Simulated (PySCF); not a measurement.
Predicted microwave data (PBE0/pcSseg-1 in PySCF (dipole) on a GFN2-xTB geometry, gas phase) for one isomer of C6H10F3P:

| Quantity | Value |
| --- | --- |
| Rotational constants | A = 1205, B = 870.1, C = 675.3 MHz |
| Dipole components | \|μa\| = 1.81 D, \|μb\| = 0.00 D, \|μc\| = 0.27 D |
| Inertial defect | -251.68 u·Å² |
| κ | -0.26 |

Question: Which structure is it? (One computed conformer of each.)
A. `[CH3:1][CH2:2][P:3]([CH2:4][CH3:5])[C:6]([F:7])=[C:8]([F:9])[F:10]` with C1–C2–P3–C4 -173°, C2–P3–C4–C5 173°, C2–P3–C6–F7 -49°
B. `[CH3:1][P:2]([CH:3]1[CH2:4][CH2:5][CH2:6]1)[C:7]([F:8])([F:9])[F:10]` with C1–P2–C3–C4 84°, P2–C3–C4–C5 129°, C3–C4–C5–C6 -11°, C4–C5–C6–C3 11°, P2–C3–C6–C5 -129°
C. `[CH3:1][CH2:2][C@@H:3]([CH3:4])/[P:5]=[CH:6]\[C:7]([F:8])([F:9])[F:10]` with C1–C2–C3–C4 69°, C2–C3–P5–C6 97°

Answer: A. It is CCP(CC)C(F)=C(F)F, an asymmetric top, point group Cs. The candidates at the same level (rigid rotor, commonest isotopes):

```
                  SMILES  A (MHz)  B (MHz)  C (MHz)  μa (D)  μb (D)  μc (D)  Δ (u·Å²)  point group           rotor
      CP(C1CCC1)C(F)(F)F     1911    799.6    663.6    2.13    1.39    0.73   -134.80           C1  asymmetric top
CC[C@@H](C)/P=C\C(F)(F)F     1655    731.7    623.9    1.92    0.53    0.18   -186.05           C1  asymmetric top
       CCP(CC)C(F)=C(F)F     1205    870.1    675.3    1.81    0.00    0.27   -251.68           Cs  asymmetric top
```

`CP(C1CCC1)C(F)(F)F` has A 59 % too high; `CC[C@@H](C)/P=C\C(F)(F)F` has A 37 % too high. In the right answer the mirror of this Cs structure is the ac plane, so μb vanishes by symmetry. No structure here is proved a minimum.

Run times: 3 timed runs behind this (PBE0/pcSseg-1 NMR shielding; inputs of 20 atoms) took 42 to 55 s of wall time each, on one thread of Arm Neoverse V1 (where recorded). Some hosts were shared, so the times are rough.
